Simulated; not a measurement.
Values are calculated unless marked as measured or tabulated.
All-electron atom: Sm V in [Xe] 4f4. Level of theory: scalar-relativistic Kohn-Sham, PBE, spin-unpolarised, spherical densities, point nucleus (a radial shooting solver on a logarithmic mesh with Libxc functionals).

Normalised radial functions P(r) = r R(r), r in bohr:

r              4p
0.004117   0.0262
0.006444   0.0555
0.01001    0.1124
0.01566    0.2174
0.02432    0.3758
0.03806    0.5461
0.05909    0.5485
0.09249    0.1147
0.1436    -0.6378
0.2248    -0.7338
0.349      0.5033
0.5463     1.4908
0.8482     0.9078
1.328      0.1745
2.061      0.0087
3.226      0.0001
5.01       0.0000
7.841      0.0000

4p: eigenvalue -300.14 eV, 2 radial nodes at r = 0.0993, 0.302 bohr, <r> = 0.610 bohr, 90 % of the charge inside 0.886 bohr.

The run behind this took 0.2 s (wall time) on one thread (processor not recorded).
